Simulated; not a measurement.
Calculated with an electronic-structure code (gas phase, PBE0-D4/def2-TZVP geometries, no zero-point term in ΔE). CCSD(T)/CBS adds triple-zeta CCSD(T) − MP2 to the extrapolated MP2 energy (def2 sets, frozen cores). This one scheme is used for every species. DFT in def2-TZVPP. Each species was taken in one conformer, which may not be the lowest.

Consider the ligand exchange at a B–C bond: `S=CB(S)Cl` + HCl → `SB(Cl)Cl` + `C=S`.

CCSD(T)/CBS gives -0.66 eV.

(1) Another level gave -0.73 eV. Which?
A. HF/def2-TZVPP
B. r2SCAN-D4/def2-TZVPP
C. BHLYP/def2-TZVPP
D. BLYP-D4/def2-TZVPP

Largest T1 diagnostic among the species: 0.016.

Results:

(1) C. BHLYP -0.73, r2SCAN-D4 -0.69, BLYP-D4 -0.62, HF/def2-TZVPP -0.80 eV.

At CCSD(T), def2-SVP lies −0.09 eV from the extrapolated value and def2-TZVPP −0.00 eV. From BLYP to BHLYP (50 % exact exchange), in def2-TZVPP and without D4, ΔE moves by −0.04 eV.

CCSD(T)/CBS has its own doubt, a few kJ/mol and more with outer-core shells, so smaller differences from it don't rank the levels.

Wall times of runs on species here: PBE0-D4/def2-TZVP vibrational analysis (4 runs), 1.5 s to 2.6 min each. They ran on 2 to 4 threads of Arm Neoverse V1 or Arm Neoverse V2 (where recorded). Some shared hosts; development build.
